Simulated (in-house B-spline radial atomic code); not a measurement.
The numbers below are computed, except where a source is named.
**Extrapolating the RPA correlation energy in partial waves: Ac II (Ac+)**

All-electron RPA on Hartree-Fock orbitals from an all-electron radial atomic-structure program (B-spline basis), scalar-relativistic (spin-free one-electron X2C), finite nucleus, configuration [Rn] 7s2. Without the two-electron picture change, the correlation of inner shells comes somewhat too large for so heavy an element. With empty states up to angular momentum L the sums are:

```csv
L,E_c(L) (hartree)
5,-6.358921
6,-6.781675
7,-7.013155
```

For large l each further wave adds A/(l + 1/2)⁴, because the basis must build the cusp where two electrons meet.

Estimate the limit from L = 6 and L = 7.

Wave 7 adds -0.231480, against a sum of (l + 1/2)⁻⁴ of 3.16049e-04, so A = -732.42. The sum over l > 7 is ζ(4, 8.5) = 6.4602e-04, close to 1/(3 × 8³) = 6.5104e-04. The tail is -0.473159 and the limit -7.48631 hartree.

How good is the estimate?

A run to L = 11 sums to -7.30559 and extrapolates to -7.41196 hartree, 10.89 millihartree from the run before, so it has not settled and is itself too deep. The estimate differs from that by -74.35 millihartree, while the bare sum at L = 7 misses 398.8 millihartree (5.4 %).

Timing: 7 timed runs behind this took 6.7 to 13 s of wall time each (median 9.9 s), on one thread (processor not recorded).
